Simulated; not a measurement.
Computed with an electronic-structure code on PBE0-D4/def2-TZVP structures; ΔE is electronic, products minus reactants. CBS: MP2 limit from def2 TZ/QZ plus the TZ coupled-cluster correction, frozen cores. Functionals use def2-TZVPP. B3LYP here is the variant with VWN-RPA as its local correlation; programs differ in this. Scalar relativity is left out up to krypton. One conformer a species, not always the lowest.

Consider the redistribution: `C[S][ZnH]` + `CC(C)S[SiH3]` → `C[S][Zn][CH](C)C` + `[SiH3]S`.

(1) Is it downhill or uphill in electronic energy at CCSD(T)/CBS, and by how much? (An estimate is asked.)

(2) What do these levels give: r2SCAN-D4, PBE0-D4, B3LYP-D4, PBE, r2SCAN, PBE0, HF/def2-TZVPP, MP2/def2-TZVPP, CCSD/def2-TZVPP, MP2/def2-QZVPP, HF/CBS(def2), MP2/CBS(def2)? (An estimate is asked.)

Largest T1 diagnostic among the species: 0.014.

Answers

(1) Computed: Downhill: ΔE = -0.06 eV.

(2) The calculation gave: r2SCAN-D4 -0.04, PBE0-D4 -0.02, B3LYP-D4 -0.03, PBE -0.11, r2SCAN -0.06, PBE0 -0.08, HF/def2-TZVPP 0.00, MP2/def2-TZVPP -0.08, CCSD/def2-TZVPP -0.08, MP2/def2-QZVPP -0.08, HF/CBS(def2) 0.00, MP2/CBS(def2) -0.07 eV.

From PBE to PBE0 (25 % exact exchange), in def2-TZVPP and without D4, ΔE moves by +0.04 eV. The D4 term adds +0.10 eV with B3LYP and +0.05 eV with PBE0; it sums over pairs of atoms, weighted by their polarisabilities, and B3LYP, whose exchange is more repulsive, gets the larger term.

Wall times of runs on species here (6 to 16 atoms): PBE0-D4/def2-TZVPP single point (4 runs), 1.5 to 2.4 s each on 2 to 4 threads, plus one NVIDIA H100 GPU for 2 of the runs; PBE0-D4/def2-TZVP vibrational analysis (3 runs), 28 s to 2.2 min each on 2 to 4 threads, plus one NVIDIA H100 GPU for one of the runs. They ran on AMD EPYC 7R13 or Arm Neoverse V2 (where recorded). Some hosts and some GPUs were shared with other jobs. The program was a development build.
